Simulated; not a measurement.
The cluster GeC5, relaxed as a singlet with RKS PBE-D4/def2-SVP, starting from the GFN2-xTB geometry. Force threshold 0.02 eV/Å.

The restricted singlet is unstable towards broken spin symmetry in Hartree–Fock (as tested in another run); at PBE-D4/def2-SVP this wasn't settled. An occupied level of the charge 0 singlet lies above an empty one (by up to 0.25 eV), so this SCF solution is probably not the lowest. At PBE0-D4/def2-TZVP a triplet of charge 0 lies 0.58 eV below the restricted singlet at the same geometry. The structure comes from a short search, and lower isomers may exist.

Start:

```
atom    x (Å)    y (Å)    z (Å)
 Ge1  -0.2597  -3.6188   0.4147
  C2   0.1383   1.9998  -0.2366
  C3   0.0335   0.7188  -0.0841
  C4   0.2700   3.2640  -0.3799
  C5  -0.0498  -0.5488   0.0680
  C6  -0.1323  -1.8150   0.2179
```

```csv
step,energy (eV),largest force component (eV/Å),SCF passes
1,-61669.3450,1.748,90
2,-61669.4129,0.340,60
3,-61669.4155,0.039,61
4,-61669.4156,0.016,62
```

Force components are those of the run's own axes.

End:

```xyz
6

Ge   -0.2677   -3.6632    0.4224
C     0.1418    2.0204   -0.2383
C     0.0419    0.7278   -0.0847
C     0.2663    3.3180   -0.3856
C    -0.0471   -0.5601    0.0676
C    -0.1353   -1.8429    0.2186
```

By distances, no bond broke or formed. The bond that changes most is C2–C4, from 1.28 to 1.31 Å (atoms count from 1).

No frequencies were taken in this run, so the end may be a saddle point.

It took 11 s on 4 threads of Arm Neoverse V1 on a shared host.
